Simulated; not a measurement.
Species: the europium ion Eu4+. Configuration: [Xe] 4f4 6p1 (not the ground configuration). All-electron calculation, Dirac Kohn-Sham, HCTH/407, spin-unpolarised, spherical densities, point nucleus; open shells fill j = l - 1/2 first. Program: a radial shooting solver on a logarithmic mesh with Libxc functionals.

Normalised radial functions P(r) = r R(r) (large component), r in bohr:

| r | 4d3/2 | 5s1/2 |
|---|---|---|
| 0.001694 | 0.0001 | 0.0687 |
| 0.001956 | 0.0001 | 0.0766 |
| 0.002278 | 0.0001 | 0.0857 |
| 0.002652 | 0.0002 | 0.0955 |
| 0.003087 | 0.0003 | 0.1059 |
| 0.003565 | 0.0004 | 0.1162 |
| 0.00415 | 0.0006 | 0.1273 |
| 0.004831 | 0.0008 | 0.1384 |
| 0.005624 | 0.0012 | 0.1489 |
| 0.006496 | 0.0017 | 0.1580 |
| 0.007562 | 0.0026 | 0.1658 |
| 0.008803 | 0.0038 | 0.1708 |
| 0.01025 | 0.0056 | 0.1720 |
| 0.01184 | 0.0081 | 0.1683 |
| 0.01378 | 0.0119 | 0.1581 |
| 0.01604 | 0.0175 | 0.1398 |
| 0.01867 | 0.0255 | 0.1122 |
| 0.02157 | 0.0363 | 0.0767 |
| 0.02511 | 0.0522 | 0.0291 |
| 0.02923 | 0.0744 | -0.0278 |
| 0.03403 | 0.1049 | -0.0911 |
| 0.0393 | 0.1433 | -0.1526 |
| 0.04575 | 0.1961 | -0.2120 |
| 0.05326 | 0.2633 | -0.2563 |
| 0.062 | 0.3456 | -0.2744 |
| 0.0716 | 0.4362 | -0.2579 |
| 0.08336 | 0.5410 | -0.1978 |
| 0.09704 | 0.6463 | -0.0933 |
| 0.113 | 0.7376 | 0.0459 |
| 0.1305 | 0.7933 | 0.1897 |
| 0.1519 | 0.7972 | 0.3215 |
| 0.1768 | 0.7214 | 0.3941 |
| 0.2058 | 0.5486 | 0.3725 |
| 0.2377 | 0.2917 | 0.2507 |
| 0.2768 | -0.0627 | 0.0294 |
| 0.3222 | -0.4648 | -0.2369 |
| 0.3751 | -0.8571 | -0.4691 |
| 0.4332 | -1.1610 | -0.5811 |
| 0.5043 | -1.3562 | -0.5279 |
| 0.5871 | -1.3942 | -0.2902 |
| 0.6834 | -1.2825 | 0.0809 |
| 0.7893 | -1.0758 | 0.4690 |
| 0.9189 | -0.8081 | 0.8163 |
| 1.07 | -0.5461 | 1.0214 |
| 1.245 | -0.3297 | 1.0521 |
| 1.438 | -0.1823 | 0.9377 |
| 1.674 | -0.0852 | 0.7223 |
| 1.949 | -0.0339 | 0.4814 |
| 2.269 | -0.0113 | 0.2766 |
| 2.621 | -0.0033 | 0.1418 |
| 3.051 | -0.0007 | 0.0592 |
| 3.552 | -0.0001 | 0.0202 |
| 4.135 | 0.0000 | 0.0055 |
| 4.775 | 0.0000 | 0.0013 |
| 5.559 | 0.0000 | 0.0002 |
| 6.471 | 0.0000 | 0.0000 |
| 7.534 | 0.0000 | 0.0000 |
| 8.7 | 0.0000 | 0.0000 |
| 10.13 | 0.0000 | 0.0000 |

4d3/2: eigenvalue -205.76 eV, 1 radial node at r = 0.270 bohr, <r> = 0.635 bohr, 90 % of the charge inside 0.951 bohr. 5s1/2: eigenvalue -97.929 eV, 4 radial nodes at r = 0.0272, 0.108, 0.282, 0.663 bohr, <r> = 1.28 bohr, 90 % of the charge inside 1.83 bohr.

The calculation behind this needed 0.16 s on one thread (processor not recorded).
